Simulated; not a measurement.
The iodine ion I19+, configuration [Ar] 3d10 4s2 4p4. Calculated with a radial shooting solver on a logarithmic mesh with Libxc functionals: Dirac Kohn-Sham, BLYP, spin-unpolarised, spherical densities, finite nucleus; open shells fill j = l - 1/2 first; Fermi nuclear charge, rms radius 4.75 fm.

Unscreened Slater integrals over Kohn-Sham orbitals (hartree). Large and small components are both included. Empty in this configuration: 4d3/2.

integral,value
"F0(4p3/2,4p3/2)",1.2787
"F2(4p3/2,4p3/2)",0.67330
"F0(4p3/2,4p1/2)",1.2951
"G2(4p3/2,4p1/2)",0.67858
"F0(4p3/2,4s1/2)",1.3047
"G1(4p3/2,4s1/2)",0.88753
"F0(4p3/2,3d5/2)",1.6300
"F2(4p3/2,3d5/2)",0.44418
"G1(4p3/2,3d5/2)",0.14548
"G3(4p3/2,3d5/2)",0.14487
"F0(4p3/2,4d3/2)",1.2622
"F2(4p3/2,4d3/2)",0.65355
"G1(4p3/2,4d3/2)",0.82105
"G3(4p3/2,4d3/2)",0.52322
"F0(4p1/2,4p1/2)",1.3124
"F0(4p1/2,4s1/2)",1.3224
"G1(4p1/2,4s1/2)",0.90083
"F0(4p1/2,3d5/2)",1.6660
"G3(4p1/2,3d5/2)",0.15084
"F0(4p1/2,4d3/2)",1.2781
"G1(4p1/2,4d3/2)",0.83599
"F0(4s1/2,4s1/2)",1.3332
"F0(4s1/2,3d5/2)",1.6804
"G2(4s1/2,3d5/2)",0.15280
"F0(4s1/2,4d3/2)",1.2875
"G2(4s1/2,4d3/2)",0.64876
"F0(3d5/2,3d5/2)",3.1817
"F2(3d5/2,3d5/2)",1.6040
"F4(3d5/2,3d5/2)",1.0277
"F0(3d5/2,4d3/2)",1.6157
"F2(3d5/2,4d3/2)",0.44155
"G2(3d5/2,4d3/2)",0.17658
"G4(3d5/2,4d3/2)",0.13767
"F0(4d3/2,4d3/2)",1.2486
"F2(4d3/2,4d3/2)",0.64140

The calculation behind this took 0.13 s on one thread (processor not recorded).
